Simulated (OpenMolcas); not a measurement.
At V: the spin-orbit constant, worked from levels

```
Program             : OpenMolcas
Basis               : ANO-RCC-VTZP [8s7p5d3f2g]
Scalar Hamiltonian  : DKH2, point nucleus
Active space        : 3 electrons in 8 orbitals (6s 6p 7s 7p)
State averaging     : 2S+1 = 4 odd, 1 root; 2S+1 = 2 odd, 11 roots; 2S+1 = 4 even, 3 roots; 2S+1 = 2 even, 6 roots
Spin-orbit coupling : RASSI with atomic mean-field integrals over the reference wave functions, term energies averaged over their components
```

Methods: CASSCF; MS-CASPT2, IPEA 0.25 Eh, imaginary shift 0.1 Eh (closed shells correlated: 5d).

**The spin-orbit constant.** For the Hund term 2P* of p1, E(J) = (A/2) J(J+1) + constant and ζ = 2S·A = A. From J = 1/2 to J = 3/2 the energy changes by 1.5 A.

```
   Source  E(3/2) - E(1/2)        A      ζ
   CASSCF          32109.1  21406.1  21406
MS-CASPT2          32425.2  21616.8  21617
```

All in cm-1. Both methods take the spin-orbit matrix elements from the reference wave functions, so the second can move ζ only through the term energies and any multistate remixing.

Over all roots computed the reference weight is 0.82 to 0.94 in MS-CASPT2; the roots of lowest weight are the least certain, and an intruder state may touch them. The run also gave levels led by 6s2 7p, which use shells meant for correlation; these and all levels above them are left out. Spin-orbit splittings of 6p shells tend to come out small when the coupling is added on scalar orbitals. Only configurations of the active space appear.

* marks odd parity.

Of two timed runs behind this, the shorter took 10 s of wall time and the longer 35 s, on one thread (processor not recorded).
